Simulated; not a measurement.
Reactions of CHClFNOSi (`O=C=N[SiH](F)Cl`).

Gas-phase electronic energies from the program, PBE0-D4/def2-TZVP geometries. CCSD(T)/CBS is the MP2 limit (def2-TZVPP, def2-QZVPP) plus CCSD(T) − MP2 in def2-TZVPP, frozen cores. This one scheme is used for every species, atoms too. DFT in def2-TZVPP. Open shells (•) are unrestricted, without spin–orbit coupling. Spin–orbit coupling would lower the free atoms: a little for C, Cl, F, O, Si. Elements past krypton have def2 core potentials. For Br, Ga, In, Se outer-core shells are correlated without core-valence functions, so the limit isn't a true one: a few kJ/mol of doubt a bond, and 10 to 20 or more in all where bonds break to atoms. Scalar relativity is left out up to krypton. Each species was taken in one conformer, which may not be the lowest.

```tsv
reaction	B97M-V (kJ/mol)
`O=C=N[SiH](F)Cl` → C• + Cl• + F• + H• + N• + O• + Si•	3144
`O=C=N[SiH](F)Cl` + `[CH3][InH][Br]` → `C[Si](F)(Cl)N=C=O` + `[Br][InH2]`	-45
`O=C=N[SiH](F)Cl` + `C[SeH]` → `C[Se][SiH](F)Cl` + `N=C=O`	43
`O=C=N[SiH](F)Cl` + H–F → `F[SiH](F)Cl` + `N=C=O`	-56
`O=C=N[SiH](F)Cl` + CH₃OH → `CO[SiH](F)N=C=O` + HCl	-16
`O=C=N[SiH](F)Cl` + NH₃ → `N[SiH](F)Cl` + `N=C=O`	32
`O=C=N[SiH](F)Cl` + CH₄ → `C[SiH](Cl)N=C=O` + H–F	152
`O=C=N[SiH](F)Cl` + `[CH3][Ga]([F])[F]` → `C[SiH](F)Cl` + `O=C=[N][Ga]([F])[F]`	36
`O=C=N[SiH](F)Cl` + H₂ → `O=C=N[SiH2]Cl` + H–F	138
`O=C=N[SiH](F)Cl` → `[N]=C=O`• + `F[SiH]Cl`•	517
```

Task: Give the CCSD(T)/CBS values in the same order. (Best estimate.)

Result: The calculation gave: 3113, -25, 37, -47, -19, 30, 138, 38, 127, 537 kJ/mol.

Largest T1 diagnostic: 0.026, for `[N]=C=O`•, so its coupled-cluster energy is less sure.

Wall times of runs on species here (2 to 11 atoms): PBE0-D4/def2-TZVPP single point (23 runs), 0.05 to 27 s each on 2 to 4 threads, plus one NVIDIA H100 GPU for 2 of the runs; PBE0-D4/def2-TZVP vibrational analysis (23 runs), 0.15 s to 5.1 min each on 2 to 4 threads, plus one NVIDIA H100 GPU for 2 of the runs. They ran on AMD EPYC 7R13 or Intel Xeon Platinum 8259CL (where recorded). Some hosts and some GPUs were shared, and the program was a development build.
